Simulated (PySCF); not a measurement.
# Solvent effects on NMR parameters

Atom-mapped SMILES (the numbers label the heavy atoms): `[H]/[N:1]=[CH:2]\[C:3]1=[CH:4][CH:5]=[CH:6][CH2:7][CH:8]=[CH:9]1`. Each H is labelled by its parent atom.

GIAO PBE0/pcSseg-1 in PySCF 2.14.0 with density-fitted response routines on one PBE0-D3(BJ)/def2-SVP conformer, non-relativistic, equivalent nuclei averaged. Solvents enter as an IEF-PCM continuum (benzene with ε = 2.3, dimethylsulfoxide with ε = 46.8) around the gas-phase geometry. Shifts are referred to TMS computed in the same medium.

In benzene, δ in ppm: C2 178.3, C4 145.0, C3 144.4, C5 134.5, C6 132.5, C8 128.7, C9 128.3, C7 31.6, H(N1) 10.08, H(C2) 7.98, H(C4) 6.97, H(C5) 6.73, H(C9) 6.63, H(C6) 5.66. Dipole moment 4.02 D.

Task: How does each δ change in the more polar medium?

Result: 
```
atoms                      environment  Δδ, dimethylsulfoxide
   C2                       C=N carbon                   +2.4
   C4                        alkene CH                   +2.4
   C3  fully substituted alkene carbon                   +0.2
   C5                        alkene CH                   +0.4
   C6                        alkene CH                   +3.2
   C8                        alkene CH                   +2.1
   C9                        alkene CH                   +0.3
   C7                  allylic sp3 CH2                   +0.6
H(N1)    hydrogen on an imine nitrogen                  -0.18
H(C2)         hydrogen on a C=N carbon                  +0.05
H(C4)         hydrogen on an alkene CH                  +0.20
H(C5)         hydrogen on an alkene CH                  +0.12
H(C9)         hydrogen on an alkene CH                  +0.12
H(C6)         hydrogen on an alkene CH                  +0.19
```

Changes are relative to benzene. The dipole moment becomes 4.63 D in dimethylsulfoxide.

Task: Which of the listed nuclei move most (in ppm), and what does the model miss? (N and O are left out, as their reference compounds move with the solvent too.)

Result: C6 (alkene CH, +3.2 ppm) in dimethylsulfoxide. A continuum only polarises the solute; specific hydrogen bonds, the anisotropy of aromatic solvents and changes of geometry or conformer are outside it.

Of two timed runs behind this (PBE0/pcSseg-1 NMR shielding; inputs of 18 atoms), the shorter took 21 s of wall time and the longer 25 s, on one thread of AMD EPYC 9R14. The hosts were shared with other jobs, which can slow a run.
